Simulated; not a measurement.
I II, configuration [Kr] 4d10 5s1 5p5 (not the ground configuration). Method: scalar-relativistic Kohn-Sham, SCAN, spin-polarised, spherical densities, finite nucleus; open shells are filled with parallel spins first (spin-orbit coupling, left out, can overturn this in heavy ions); meta-GGA in the generalised Kohn-Sham scheme; Fermi nuclear charge, rms radius 4.75 fm; computed with a radial shooting solver on a logarithmic mesh with Libxc functionals.

Normalised radial functions P(r) = r R(r), r in bohr:

```
   r/bohr * 4p down, o 5p up (the largest magnitude, 1.29, reaches the edge; | marks zero, & curves that meet)
  0.00126                             &
 0.001667                             &
 0.002224                             &
 0.002966                             &
 0.003956                             &
 0.005234                             &
 0.006981                             o*
 0.009311                             o*
  0.01232                             |o*
  0.01643                             |o *
  0.02192                             | o  *
  0.02923                             | o   *
  0.03867                             |  o    *
  0.05158                             |  o      *
   0.0688                             |  o      *
  0.09103                             | o    *
   0.1214                             &
   0.1619                    *     o  |
    0.216              *         o    |
   0.2858                 *       o   |
   0.3811                             |&
   0.5084                             |     o           *
   0.6726                             |      o                   *
   0.8971                             | o                     *
    1.197                      o      |            *
    1.596               o             |    *
    2.112             o               |*
    2.816                 o           *
    3.756                       o     *
     4.97                           o *
    6.629                             &
```

4p down: eigenvalue -141.67 eV, 2 radial nodes at r = 0.120, 0.374 bohr, <r> = 0.792 bohr, 90 % of the charge inside 1.16 bohr. 5p up: eigenvalue -17.081 eV, 3 radial nodes at r = 0.119, 0.362, 0.960 bohr, <r> = 2.26 bohr, 90 % of the charge inside 3.32 bohr.

Cost: the run behind this took 0.31 s on one thread (processor not recorded).
